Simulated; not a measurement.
Reactions of C₆H₁₃NO (`CCCC(=O)N(C)C`).

Gas-phase electronic energies from the program, PBE0-D4/def2-TZVP geometries. CCSD(T)/CBS adds triple-zeta CCSD(T) − MP2 to the extrapolated MP2 energy (def2 sets, frozen cores). This one scheme is used for every species, atoms too. For atomizations the MP2-based limit and the directly extrapolated one differ by several kJ/mol either way, and by 10 to 25 for some Ge, Se and Sn compounds, so smaller differences from it don't rank the levels. DFT in def2-TZVPP. B3LYP here is the variant with VWN-RPA as its local correlation; programs differ in this. No spin–orbit coupling; open shells (•) take unrestricted orbitals. Spin–orbit coupling would lower the free atoms: a little for C, O. Bonds to Br, Ga, Se, Ti are less sure, by a few kJ/mol each and by 10 to 20 or more in all where they break to atoms, as the def2 sets lack core-valence functions. Scalar relativity is left out up to krypton. One conformer a species, not always the lowest.

```json
{"reaction": "`CCCC(=O)N(C)C` → 6 C• + 13 H• + N• + O•", "PBE-D4 (kJ/mol)": "8734", "ωB97X-V (kJ/mol)": "8535", "B3LYP-D4 (kJ/mol)": "8532", "PBE0-D4 (kJ/mol)": "8583"}
{"reaction": "`CCCC(=O)N(C)C` + H₂ → dimethylacetamide + ethane", "PBE-D4 (kJ/mol)": "-60", "ωB97X-V (kJ/mol)": "-61", "B3LYP-D4 (kJ/mol)": "-65", "PBE0-D4 (kJ/mol)": "-62"}
{"reaction": "`CCCC(=O)N(C)C` + `CCC(C)(C)O` → `CCC(C)(O)CC` + `CCC(=O)N(C)C`", "PBE-D4 (kJ/mol)": "4", "ωB97X-V (kJ/mol)": "4", "B3LYP-D4 (kJ/mol)": "4", "PBE0-D4 (kJ/mol)": "5"}
{"reaction": "`CCCC(=O)N(C)C` + H₂ → `CN(C)C=O` + propane", "PBE-D4 (kJ/mol)": "-48", "ωB97X-V (kJ/mol)": "-47", "B3LYP-D4 (kJ/mol)": "-52", "PBE0-D4 (kJ/mol)": "-49"}
{"reaction": "`CCCC(=O)N(C)C` + `[OH][Ti]([F])([F])[SeH]` → `C[Se][Ti]([OH])([F])[F]` + `CCC(=O)N(C)C`", "PBE-D4 (kJ/mol)": "5", "ωB97X-V (kJ/mol)": "12", "B3LYP-D4 (kJ/mol)": "4", "PBE0-D4 (kJ/mol)": "9"}
{"reaction": "`CCCC(=O)N(C)C` + silanol → `CCCO[SiH3]` + `CN(C)C=O`", "PBE-D4 (kJ/mol)": "48", "ωB97X-V (kJ/mol)": "50", "B3LYP-D4 (kJ/mol)": "44", "PBE0-D4 (kJ/mol)": "52"}
{"reaction": "`CCCC(=O)N(C)C` + H₂ → `CCCC=O` + dimethylamine", "PBE-D4 (kJ/mol)": "40", "ωB97X-V (kJ/mol)": "31", "B3LYP-D4 (kJ/mol)": "32", "PBE0-D4 (kJ/mol)": "35"}
{"reaction": "`CCCC(=O)N(C)C` + `CCCBr` → `CCCCCCBr` + `CN(C)C=O`", "PBE-D4 (kJ/mol)": "10", "ωB97X-V (kJ/mol)": "13", "B3LYP-D4 (kJ/mol)": "11", "PBE0-D4 (kJ/mol)": "12"}
{"reaction": "`CCCC(=O)N(C)C` + `[Cl][GaH2]` → `C[CH2][GaH][Cl]` + dimethylacetamide", "PBE-D4 (kJ/mol)": "-31", "ωB97X-V (kJ/mol)": "-23", "B3LYP-D4 (kJ/mol)": "-30", "PBE0-D4 (kJ/mol)": "-27"}
{"reaction": "`CCCC(=O)N(C)C` + CH₄ → `CCC(=O)N(C)C` + ethane", "PBE-D4 (kJ/mol)": "11", "ωB97X-V (kJ/mol)": "12", "B3LYP-D4 (kJ/mol)": "10", "PBE0-D4 (kJ/mol)": "11"}
```

**Question.** Give the CCSD(T)/CBS values in the same order. (Estimate.)

**Answer.** Computed: 8502, -58, 4, -45, 7, 56, 28, 11, -31, 12 kJ/mol.

Largest T1 diagnostic: 0.023, for `[OH][Ti]([F])([F])[SeH]`.

Wall times of runs on species here (2 to 21 atoms): PBE-D4/def2-TZVPP single point (20 runs), 0.1 to 9.5 s each on 2 to 4 threads, plus one NVIDIA H100 GPU for 7 of the runs; PBE0-D4/def2-TZVPP single point (20 runs), 0.05 to 11 s each on 2 to 4 threads, plus one NVIDIA H100 GPU for 7 of the runs; B3LYP-D4/def2-TZVPP single point (20 runs), 0.1 to 9 s each on 2 to 4 threads, plus one NVIDIA H100 GPU for 7 of the runs; PBE0-D4/def2-TZVP relaxation (20 runs), 0.15 to 65 s each on 2 to 4 threads, plus one NVIDIA H100 GPU for 8 of the runs; CCSD(T)/def2-TZVPP single point (20 runs), 0.1 s to 12 min each on 2 to 4 threads, plus one NVIDIA H100 GPU for 8 of the runs; PBE0-D4/def2-TZVP vibrational analysis (12 runs), 0.15 s to 5.4 min each on 2 to 4 threads, plus one NVIDIA H100 GPU for one of the runs. They ran on various AMD EPYC and Arm Neoverse processors (where recorded). Some hosts and some GPUs were shared with other jobs. The program was a development build.
